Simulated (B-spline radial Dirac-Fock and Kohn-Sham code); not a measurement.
**Electron momentum distribution of No³⁺: Compton profiles**

System: No³⁺ in the configuration [Rn] 5f12 6d1 (not the ground configuration).

The run's input, task.json:

```json
{"items": [{
  "Z": 102,
  "q": 3,
  "cfg": [[1, 0, 2], [2, 0, 2], [2, 1, 6], [3, 0, 2], [3, 1, 6], [3, 2, 10], [4, 0, 2], [4, 1, 6], [4, 2, 10], [4, 3, 14], [5, 0, 2], [5, 1, 6], [5, 2, 10], [5, 3, 12], [6, 0, 2], [6, 1, 6], [6, 2, 1]],
  "A": 259,
  "rrms": 5.8989,
  "do": ["scatter"],
  "s": [0.0, 0.08, 0.09, 0.11, 0.13, 0.16, 0.19, 0.23, 0.28, 0.33, 0.4, 0.48, 0.58, 0.7, 0.84, 1.01, 1.22, 1.47, 1.77, 2.12, 2.56, 3.08, 3.7],
  "pz": [0, 0.1, 0.2, 0.3, 0.4, 0.5, 0.6, 0.8, 1.0, 1.2, 1.4, 1.6, 1.8, 2.0, 2.5, 3.0, 4.0, 5.0, 7.0, 10.0, 15.0, 20.0, 30.0, 40.0, 60.0, 100.0],
  "hv_scatter": [5000, 8047.8, 10000, 17479.3, 20000, 100000, 200000, 1000000]
}]}
```

Run with: `python xray_run.py task.json out`

Model: the impulse approximation on configuration-average Dirac-Fock orbitals. Program: a B-spline atomic structure program. pz is in atomic units of momentum; subshell profiles are per electron, for a selection of subshells; open shells are spread over both j values by their weights.

```csv
pz,J total,J 3p1/2,J 5f5/2,J 6d3/2,J 6d5/2
0,9.543,0.0289,0.127,0.372,0.388
0.2,9.501,0.0289,0.127,0.372,0.387
0.3,9.443,0.0289,0.127,0.372,0.387
0.4,9.357,0.0289,0.127,0.370,0.385
0.5,9.236,0.0289,0.127,0.365,0.379
0.6,9.078,0.0289,0.127,0.356,0.368
0.8,8.655,0.0289,0.127,0.319,0.325
1,8.130,0.0289,0.127,0.260,0.259
1.2,7.577,0.0289,0.126,0.194,0.187
1.4,7.062,0.0289,0.125,0.134,0.124
1.6,6.617,0.0289,0.123,0.0868,0.0772
1.8,6.247,0.0288,0.119,0.0537,0.0459
2,5.937,0.0288,0.115,0.0324,0.0267
2.5,5.291,0.0288,0.100,0.00996,0.00838
3,4.678,0.0288,0.0828,0.00599,0.00590
4,3.506,0.0286,0.0488,0.00544,0.00521
5,2.664,0.0283,0.0249,0.00338,0.00292
7,1.861,0.0271,0.00526,0.000693,0.000582
10,1.238,0.0234,0.00188,0.000432,0.000411
15,0.6354,0.0144,0.00135,0.000117,9.36e-05
20,0.3678,0.00671,0.000532,3.58e-05,3.47e-05
30,0.1516,0.00133,6.14e-05,2.62e-05,2.36e-05
40,0.07466,0.00101,8.05e-06,9.99e-06,8.03e-06
60,0.02509,0.000676,< 1e-6,1.12e-06,< 1e-6
100,0.006318,0.000134,< 1e-6,< 1e-6,< 1e-6
```

J(0) = 9.543. The 6p3/2 subshell gives the largest part, 15 %.

Mean momentum ⟨p⟩ by subshell (a.u.): 1s1/2 138, 2s1/2 48.9, 2p1/2 62.8, 2p3/2 46.7, 3s1/2 23.7, 3p1/2 28.1, 3p3/2 23.3, 3d3/2 28.0, 3d5/2 26.7, 4s1/2 12.7, 4p1/2 14.4, 4p3/2 12.4, 4d3/2 14.1, 4d5/2 13.5, 4f5/2 15.0, 4f7/2 14.7, 5s1/2 6.64, 5p1/2 7.17, 5p3/2 6.23, 5d3/2 6.44, 5d5/2 6.17, 5f5/2 5.34, 5f7/2 5.19, 6s1/2 2.84, 6p1/2 2.92, 6p3/2 2.37, 6d3/2 1.89, 6d5/2 1.79.

Values without a named source are computed, but for edge energies of neutral atoms, which are taken from tables.
